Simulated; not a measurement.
Question: The table gives one normalised radial function P(r) = r R(r) (large component) of Bh16+ in [Rn] 5f5 (r in bohr). All-electron calculation, Dirac Kohn-Sham, HCTH/407, spin-unpolarised, spherical densities, finite nucleus; open shells fill j = l - 1/2 first; Fermi nuclear charge, rms radius 5.97 fm (estimated from 0.836 A^(1/3) + 0.57 fm). Program: a radial shooting solver on a logarithmic mesh with Libxc functionals.

r,P
0.0004698,0.0015
0.0006267,0.0026
0.0008291,0.0043
0.001106,0.0072
0.001475,0.0119
0.001952,0.0195
0.002603,0.0319
0.003472,0.0516
0.004593,0.0811
0.006127,0.1263
0.008171,0.1908
0.01081,0.2735
0.01442,0.3734
0.01908,0.4647
0.02545,0.5087
0.03394,0.4341
0.04491,0.1885
0.0599,-0.2251
0.07989,-0.6134
0.1057,-0.6361
0.141,-0.0759
0.188,0.7323
0.2488,0.9166
0.3318,0.0194
0.4426,-1.2198
0.5856,-1.5949
0.781,-1.0237
1.042,-0.3518
1.378,-0.0639
1.838,-0.0047
2.452,-0.0001
3.244,0.0000

Which n and l does it have? It may be an empty orbital.

Answer: n = 5, l = 1: the number of nodes gives n - l - 1 = 3, the rise at small r points to l (this Dirac orbital starts outside the nucleus as r^gamma with gamma = sqrt((l + 1)^2 - (Z/c)^2) = 1.84; the j = 3/2 orbital of l + 1 starts with the same power, but with a smaller coefficient, and then steepens), and the extent must fit the shell. The curve is that of 5p3/2; the two j differ most near the nucleus, where j = l - 1/2 has the larger amplitude, and in heavy atoms j = l - 1/2 is also the more compact. 5p3/2: eigenvalue -697.55 eV, 3 radial nodes at r = 0.0517, 0.145, 0.333 bohr, <r> = 0.578 bohr, 90 % of the charge inside 0.815 bohr.

Cost: the run behind this took 0.28 s of wall time on one thread (processor not recorded).
